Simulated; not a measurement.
Species: Rn3+. Configuration: [Hg] 6p3.

Calculated with a radial shooting solver on a logarithmic mesh with Libxc functionals: Dirac Kohn-Sham, Slater X-alpha with alpha = 0.714, spin-unpolarised, spherical densities, finite nucleus; open shells are shared between the two j in proportion to 2j + 1; Fermi nuclear charge, rms radius 5.6915 fm.

Energy parts (Ry):
part                    energy
total              -47233.9813
kinetic             55951.9669
electron-nucleus  -120140.7686
Hartree             17816.5454
exchange             -861.7250

Orbitals (lengths in bohr, moments of r in powers of bohr; <r^-3> diverges for s and p1/2):
orbital,occ.,eigenvalue (Ry),<r^4>,<r>,<r^-3>
1s1/2,2,-7230.607,2.790e-07,0.01505,-
2s1/2,2,-1318.172,0.00003909,0.06254,-
2p1/2,2,-1269.691,0.00002272,0.05101,-
2p3/2,4,-1067.433,0.00003886,0.06044,27720
3s1/2,2,-325.1197,0.001400,0.1626,-
3p1/2,2,-302.8509,0.001200,0.1532,-
3p3/2,4,-257.0913,0.001777,0.1703,6680
3d3/2,4,-220.4770,0.001146,0.1474,1181
3d5/2,6,-210.8811,0.001287,0.1525,942.3
4s1/2,2,-79.24564,0.02967,0.3565,-
4p1/2,2,-69.38460,0.03074,0.3560,-
4p3/2,4,-57.85578,0.04448,0.3914,1693
4d3/2,4,-41.77340,0.04908,0.3920,275.8
4d5/2,6,-39.62215,0.05460,0.4030,214.6
4f5/2,6,-18.59171,0.06933,0.4034,49.95
4f7/2,8,-18.07045,0.07323,0.4092,47.11
5s1/2,2,-17.07648,0.6184,0.7679,-
5p1/2,2,-13.47897,0.7860,0.8088,-
5p3/2,4,-11.04259,1.170,0.8929,354.5
5d3/2,4,-5.85676,2.474,1.049,43.55
5d5/2,6,-5.52404,2.813,1.082,33.27
6s1/2,2,-3.70992,17.61,1.772,-
6p1/2,1,-2.77631,29.54,2.004,-
6p3/2,2,-2.41497,43.90,2.218,52.28

The highest occupied level is 6p3/2 at -32.857 eV. The electron density at the nucleus is 3.747e+06 e/bohr^3. For comparison, the ionisation energy in NIST's Atomic Spectra Database is 37 eV (theoretical). In exact Kohn-Sham theory the highest level is minus the ionisation energy, but local and semilocal functionals leave it too shallow, through self-interaction and a potential that decays too fast; potentials with the right tail come closer. Summed over all electrons, <r^2> = 48.33 bohr^2, which gives a Langevin (diamagnetic) susceptibility term of -38.3 x 10^-6 cm^3/mol.

Beside tabulated values, note that spin-unpolarised runs miss the spin-polarisation part of the exchange energy of open shells.

Timing: the calculation behind this took 0.17 s on one thread (processor not recorded).
